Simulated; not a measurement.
`C[CH2][Ga]([Cl])[O]C(C)C` + `S=CS` → `CCSC=S` + `CC(C)[O][GaH][Cl]`  (substitution at a C–Ga bond)

Gas-phase electronic energies from the program, PBE0-D4/def2-TZVP geometries. CBS: MP2 limit from def2 TZ/QZ plus the TZ coupled-cluster correction, frozen cores. Functionals use def2-TZVPP. B3LYP here is the variant with VWN-RPA as its local correlation; programs differ in this. For Ga outer-core shells are correlated without core-valence functions, which leaves a few kJ/mol of doubt a bond. Scalar relativity is left out up to krypton. Each species was taken in one conformer, which may not be the lowest.

```tsv
level	ΔE (kJ/mol)	difference from CCSD(T)/CBS
PBE-D4	24.6	-7.4
r2SCAN-D4	24.1	-7.9
PBE0-D4	25.6	-6.4
B3LYP-D4	27.3	-4.7
ωB97X-V	25.6	-6.4
B2PLYP	28.0	-4.0
PBE	24.6	-7.4
r2SCAN	23.8	-8.2
PBE0	25.4	-6.6
B3LYP	27.5	-4.5
MP2/def2-TZVPP	31.0	-1.0
CCSD/def2-TZVPP	33.3	1.3
CCSD(T)/def2-TZVPP	32.0	0.0
HF/def2-QZVPP	23.8	-8.2
SCS-MP2/def2-QZVPP	29.1	-2.9
HF/CBS(def2)	23.7	-8.3
CCSD(T)/CBS	32.0	0
```

Largest T1 diagnostic among the species: 0.018.

In def2-TZVPP, CCSD(T) changes the Hartree–Fock value by +6.8 kJ/mol (the triples alone add −1.2 kJ/mol) and MP2 changes it by +5.7 kJ/mol.

CCSD(T)/CBS has its own doubt, a few kJ/mol and more with outer-core shells, so smaller differences from it don't rank the levels.

Wall-clock times of runs on species here (5 to 20 atoms): PBE0-D4/def2-TZVPP single point (4 runs), 1.6 to 8.5 s each on 2 to 4 threads, plus one NVIDIA H100 GPU for 2 of the runs; PBE0-D4/def2-TZVP relaxation (4 runs), 11 to 45 s each on 2 to 4 threads, plus one NVIDIA H100 GPU for 2 of the runs. They ran on AMD EPYC 7R13 or Arm Neoverse V1. The hosts and some GPUs were shared with other jobs. The program was a development build.
